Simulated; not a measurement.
The numbers below are computed, except where a source is named.
Tc2+, configuration [Kr] 4d5 (the NIST ground configuration).

Code: a radial shooting solver on a logarithmic mesh with Libxc functionals. Model: Dirac Kohn-Sham, PBE, spin-unpolarised, spherical densities, finite nucleus; open shells are shared between the two j in proportion to 2j + 1; Fermi nuclear charge, rms radius 4.4112 fm.

Energy parts (eV):
| part | energy |
|---|---|
| total | -116610.608 |
| kinetic | 121126.577 |
| electron-nucleus | -281122.081 |
| Hartree | 46870.314 |
| exchange-correlation | -3485.418 |

Orbitals (lengths in bohr, moments of r in powers of bohr):
| orbital | occ. | eigenvalue (eV) | <r^4> | <r> |
|---|---|---|---|---|
| 1s1/2 | 2 | -20873.91 | 6.520e-06 | 0.03428 |
| 2s1/2 | 2 | -2991.352 | 0.001196 | 0.1493 |
| 2p1/2 | 2 | -2759.671 | 0.0007910 | 0.1271 |
| 2p3/2 | 4 | -2641.413 | 0.0008905 | 0.1318 |
| 3s1/2 | 2 | -534.4878 | 0.06033 | 0.4152 |
| 3p1/2 | 2 | -445.4419 | 0.06188 | 0.4090 |
| 3p3/2 | 4 | -425.6674 | 0.06824 | 0.4196 |
| 3d3/2 | 4 | -268.1592 | 0.06894 | 0.3970 |
| 3d5/2 | 6 | -264.3583 | 0.07115 | 0.4005 |
| 4s1/2 | 2 | -89.5708 | 2.427 | 1.058 |
| 4p1/2 | 2 | -63.5828 | 3.630 | 1.151 |
| 4p3/2 | 4 | -60.6377 | 4.024 | 1.181 |
| 4d3/2 | 2 | -22.6836 | 17.98 | 1.609 |
| 4d5/2 | 3 | -22.3756 | 18.69 | 1.625 |
| 5s1/2 | 0 | -18.4086 | 121.4 | 2.839 |
| 5p1/2 | 0 | -13.3115 | 241.6 | 3.362 |
| 5p3/2 | 0 | -12.9953 | 261.0 | 3.432 |

The highest occupied level is 4d5/2 at -22.376 eV. The electron density at the nucleus is 1.001e+05 e/bohr^3.

Run time: the run behind this took 0.09 s on one thread (processor not recorded).
